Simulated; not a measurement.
Reactions of C$_{2}$H$_{9}$FSi$_{2}$, SMILES `C[SiH](C)[SiH2]F`.

Calculated with an electronic-structure code (gas phase, PBE0-D4/def2-TZVP geometries, no zero-point term in ΔE). CCSD(T)/CBS is the MP2 limit (def2-TZVPP, def2-QZVPP) plus CCSD(T) − MP2 in def2-TZVPP, frozen cores. This one scheme is used for every species. DFT in def2-TZVPP. B3LYP here is the variant with VWN-RPA as its local correlation; programs differ in this. For Ge, V outer-core shells are correlated without core-valence functions, which leaves a few kJ/mol of doubt a bond. Scalar relativity is left out up to krypton. Each species was taken in one conformer, which may not be the lowest.

```csv
reaction,B2PLYP (kJ/mol),PBE0-D4 (kJ/mol),B3LYP-D4 (kJ/mol),CCSD(T)/CBS(def2) (kJ/mol)
`C[SiH](C)[SiH2]F` + HCl → `F[SiH2]Cl` + `C[SiH2]C`,-120,-103,-110,-114
`C[SiH](C)[SiH2]F` + `BCS` → `BCS[SiH2]F` + `C[SiH2]C`,-81,-72,-76,-80
`C[SiH](C)[SiH2]F` + `CBO` → `CBO[SiH2]F` + `C[SiH2]C`,-120,-96,-112,-116
`C[SiH](C)[SiH2]F` + `CN[SiH2]F` → `CN([SiH2]F)[SiH2]F` + `C[SiH2]C`,-83,-69,-79,-85
`C[SiH](C)[SiH2]F` + `C=NC(=N)O` → `C=NC(=N)OC` + `C[SiH2][SiH2]F`,81,87,80,85
`C[SiH](C)[SiH2]F` + GeH₄ → `C[SiH](C)[GeH3]` + `F[SiH3]`,-24,-19,-21,-26
`C[SiH](C)[SiH2]F` + `[NH]=[V]([NH2])([OH])[OH]` → `C[N]=[V]([NH2])([OH])[OH]` + `C[SiH2][SiH2]F`,31,40,38,41
`C[SiH](C)[SiH2]F` + `C[SiH](F)F` → `F[SiH2]C[SiH](F)F` + `C[SiH2]C`,-20,-10,-15,-20
`C[SiH](C)[SiH2]F` + `O[SiH](S)S` → `CS[SiH](O)S` + `C[SiH2][SiH2]F`,50,51,49,51
`C[SiH](C)[SiH2]F` + `C1N[SiH2]1` → `C[SiH]1CN1` + `C[SiH2][SiH2]F`,-6,-5,-5,-5
```

Largest T1 diagnostic: 0.030, for `[NH]=[V]([NH2])([OH])[OH]`, so its coupled-cluster energy is less sure.

Wall times of runs on species here (2 to 14 atoms): PBE0-D4/def2-TZVPP single point (24 runs), 0.2 to 11 s each on 2 to 4 threads, plus one NVIDIA H100 GPU for 3 of the runs; PBE0-D4/def2-TZVP vibrational analysis (19 runs), 1.5 s to 6.3 min each on 2 to 4 threads. They ran on various AMD EPYC, Arm Neoverse and Intel Xeon processors (where recorded). Some hosts and some GPUs were shared with other jobs. The program was a development build.
